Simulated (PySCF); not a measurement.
## How methods differ on the excitation energy of Po²⁺

Po²⁺ [Xe] 4f14 5d10 6s2 6p2 (3P) → Po²⁺ [Xe] 4f14 5d10 6s2 6p1 6d1 (high-spin determinant), as a difference of total energies. All numbers are calculated (PySCF 2.14, a scalar-relativistic core potential, in aug-cc-pwCVTZ-PP with ECP60MDF (8s7p6d4f1g, 96 functions)). Correlated levels: valence: 5s2 5p6 5d10 frozen; valence and next inner shell: nothing frozen outside the core potential. The calculations carry no spin-orbit coupling.

```
                                method  excitation energy (eV)
                                   UHF                  12.670
                                   LDA                  11.982
                                  PBE0                  12.103
                                r2SCAN                  12.253
                                  TPSS                  11.881
                                  PW91                  11.804
                                 M06-L                  11.832
                         MP2 (valence)                  12.443
                     SCS-MP2 (valence)                  12.458
    MP2 (valence and next inner shell)                  12.467
SCS-MP2 (valence and next inner shell)                  12.445
```

Problem. Estimate what BHandHLYP gives.

Solution. 12.348 eV, closest to r2SCAN among the rows shown.

Problem. Estimate what PBE gives.

Solution. 11.764 eV, closest to PW91 among the rows shown.

Spin-orbit coupling is strong in these open shells (close to jj coupling). The scalar numbers leave it out and a first-order estimate fails, so it can dominate the gap to the real levels.

The promoted electron is Rydberg-like, and one or two diffuse shells describe it only roughly, which tends to raise the upper state.

One determinant can mix LS terms or lose the atom's symmetry, so its energy needn't be that of a pure term.
